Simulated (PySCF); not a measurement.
Ranking problems on computed properties.

Each SMILES stands for a single optimised conformer of the isolated species (atoms past krypton carry core potentials, spin–orbit coupling is left out); the electronic structure was computed with PySCF and density fitting.

The conformers computed, where there is a choice (atom-mapped SMILES and torsion angles):
- `[F:1][Si@H:2]([CH2:3][Cl:4])[O:5][SiH3:6]`: F1–Si2–C3–Cl4 -174°, F1–Si2–O5–Si6 129°
- `[SiH3:1][CH:2]([SiH3:3])[CH:4]1[CH2:5][CH2:6][CH2:7]1`: Si1–C2–C4–C5 170°
- `[CH3:1][CH2:2][CH2:3][CH2:4][C:5](=[O:6])[c:7]1[cH:8][cH:9][cH:10][cH:11][cH:12]1`: C1–C2–C3–C4 180°, C2–C3–C4–C5 179°, C3–C4–C5–O6 -1°, C4–C5–C7–C8 0°
- `[CH3:1][c:2]1[n:3][nH:4][c:5]([O:6][C:7]([F:8])([F:9])[F:10])[n:11]1`: N4–C5–O6–C7 -178°, C5–O6–C7–F8 179°
- `[CH3:1][Se:2]/[CH:3]=[CH:4]/[F:5]`: C1–Se2–C3–C4 120°
- `[F:1][C:2]([F:3])([F:4])[CH2:5]/[CH:6]=[N:7]/[SiH3:8]`: F1–C2–C5–C6 -178°, C2–C5–C6–N7 132°
- `[CH2:1]=[C:2]([F:3])[CH2:4][SeH:5]`: C1–C2–C4–Se5 114°, H–Se5–C4–C2 59°
- `[CH2:1]=[C:2]([F:3])[Se:4][CH3:5]`: C1–C2–Se4–C5 141°
- `[CH3:1][C:2](=[Se:3])[CH2:4][F:5]`: C1–C2–C4–F5 -1°

Question: Rank by lowest triplet excitation (Tamm–Dancoff), lowest first (TDA CAM-B3LYP/def2-SVPD at PBE0-D3(BJ)/def2-SVP geometries).
A. `C1CCC1C([SiH3])[SiH3]`
B. `F[P](F)(F)->[Au][Br]`
C. `F[Si@H](CCl)O[SiH3]`
D. `CCCCC(=O)c1ccccc1`

Answer: D (3.53 eV), B (4.99 eV), C (6.12 eV), A (7.24 eV).

Question: Give the two extremes of that set in kJ/mol.

Answer: `CCCCC(=O)c1ccccc1`: 340 kJ/mol; `[SiH3]C([SiH3])C1CCC1`: 699 kJ/mol.

Question: Rank by HOMO–LUMO gap, highest first (CAM-B3LYP/def2-SVPD at PBE0-D3(BJ)/def2-SVP geometries).
A. `[nH]1c(nc(C)n1)OC(F)(F)F`
B. `F[Si@H](CCl)O[SiH3]`
C. `CCCCC(=O)c1ccccc1`
D. `C[Se][Au]<-[C-]#[O+]`
E. `[F][Hg][F]`

Answer: B (10.52 eV), E (10.39 eV), A (9.98 eV), C (8.17 eV), D (5.85 eV).

Question: By how much do the two ends of that ranking differ?

Answer: By 4.67 eV, between `F[Si@H](CCl)O[SiH3]` and `C[Se][Au]<-[C-]#[O+]`.

Question: Rank by lowest singlet excitation, lowest first (TDDFT CAM-B3LYP/def2-SVPD at PBE0-D3(BJ)/def2-SVP geometries).
A. `[F][Hg][F]`
B. `F[P](F)(F)->[Au][Br]`
C. `Cc1n[nH]c(OC(F)(F)F)n1`
D. `C[Se][Au]<-[C-]#[O+]`
E. `[SiH3]C([SiH3])C1CCC1`
F. `CCCCC(=O)c1ccccc1`

Answer: D (3.13 eV), F (4.02 eV), B (5.20 eV), A (6.02 eV), C (6.85 eV), E (7.56 eV).

Question: By how much do the two ends of that ranking differ?

Answer: By 4.43 eV, between `[SiH3]C([SiH3])C1CCC1` and `C[Se][Au]<-[C-]#[O+]`.

Question: Rank by vertical ionisation energy, highest first (ΔSCF wB97X-D/def2-SVPD at PBE0-D3(BJ)/def2-SVP geometries).
A. `C[Se]/C=C/F`
B. `[H][Sn]([H])([CH3])[Cl]`
C. `C=C(F)C[SeH]`
D. `FC(F)(F)C/C=N/[SiH3]`

Answer: B (10.59 eV), D (9.66 eV), C (9.03 eV), A (8.54 eV).

Question: Give the two extremes of that set in kJ/mol.

Answer: `C[Se]/C=C/F`: 824 kJ/mol; `[H][Sn]([H])([CH3])[Cl]`: 1021 kJ/mol.

Question: Rank by electronic spatial extent ⟨r²⟩ about the centre of nuclear charge, lowest first (wB97X-D/def2-SVPD at PBE0-D3(BJ)/def2-SVP geometries).
A. `FC(F)(F)C/C=N/[SiH3]`
B. `C[Se]/C=C/F`
C. `CC(=[Se])CF`
D. `C=C(F)[Se]C`

Answer: D (650 bohr²), C (789 bohr²), B (844 bohr²), A (1675 bohr²).

Question: Rank by dipole moment, lowest first (CAM-B3LYP/def2-SVPD at PBE0-D3(BJ)/def2-SVP geometries).
A. `CCCCC(=O)c1ccccc1`
B. `C[Se][Au]<-[C-]#[O+]`
C. `Cc1n[nH]c(OC(F)(F)F)n1`
D. `[SiH3]C([SiH3])C1CCC1`
E. `F[Si@H](CCl)O[SiH3]`

Answer: E (0.82 D), D (1.02 D), C (1.73 D), A (2.96 D), B (3.12 D).

Question: By how much do the two ends of that ranking differ?

Answer: By 2.30 D, between `C[Se][Au]<-[C-]#[O+]` and `F[Si@H](CCl)O[SiH3]`.

Wall time of the runs: TDDFT wB97X-D/def2-SVPD (6 runs, 8 to 14 atoms), 34 s to 3.8 min each on one thread; TDDFT CAM-B3LYP/def2-SVPD (7 runs, 3 to 26 atoms), 15 s to 15 min each on 1 to 2 threads. They ran on various AMD EPYC and Intel Xeon processors (where recorded). Each time covers all that its run computed. Some hosts were shared with other jobs.
